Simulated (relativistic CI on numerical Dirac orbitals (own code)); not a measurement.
# Slater and spin-orbit integrals, Fl69+

Calculated at this level of theory: Dirac-Coulomb-Breit CI, separate exchange-only KLI orbitals for each configuration, QED by a radiative potential, unscaled Slater integrals (own radial code, finite nucleus).

Slater integrals F^k, G^k are unscaled and averaged over j, outside the closed core [Ar] 3d10; ζ comes from projecting the Hamiltonian with its Breit term on Σ l·s of the shell.

- 4s²4p⁶4d⁹: ζ(4d) = 532030 cm⁻¹; <r>(4d) = 0.2332, <r^2>(4d) = 0.06243 (bohr units).
- 4s²4p⁶4d⁸4f: F^2(4d,4d) = 423920, F^4(4d,4d) = 288440, ζ(4d) = 531630, F^2(4d,4f) = 430080, F^4(4d,4f) = 277930, G^1(4d,4f) = 409600, G^3(4d,4f) = 291180, G^5(4d,4f) = 216630, ζ(4f) = 120710 cm⁻¹; <r>(4d) = 0.2333, <r^2>(4d) = 0.0625, <r>(4f) = 0.2131, <r^2>(4f) = 0.05123 (bohr units).
- 4s²4p⁵4d¹⁰: ζ(4p) = 5.2485e+06 cm⁻¹; <r>(4p) = 0.2286, <r^2>(4p) = 0.05982 (bohr units).

Give the Racah parameters of the d shell in 4s²4p⁶4d⁸4f.

B = F²/49 − 5F⁴/441 = 5381 cm⁻¹ and C = 35F⁴/441 = 22892 cm⁻¹.

Averages of the first 10 configurations, taken without configuration mixing, which lowers the lowest level and can move excited configurations by several eV; other configurations of the list can lie among them:

```tsv
Configuration	Parity	States	Average energy above the lowest level (eV)
4s²4p⁶4d⁹	even	10	68.2
4s²4p⁶4d⁸4f	odd	630	564.2
4s²4p⁵4d¹⁰	odd	6	863.7
4s²4p⁵4d⁹4f	even	840	1355.3
4s4p⁶4d¹⁰	even	2	1760.3
4s4p⁶4d⁹4f	odd	280	2252.0
4s²4p⁶4d⁸5s	even	90	1433.8
4s²4p⁶4d⁷4f5s	odd	3360	1928.8
4s²4p⁶4d⁸5p	odd	270	1828.1
4s²4p⁶4d⁸5d	even	450	2182.3
```

Time and hardware: the run behind this took 2 s of wall time on one thread of Arm Neoverse V1. The host was shared with other jobs.
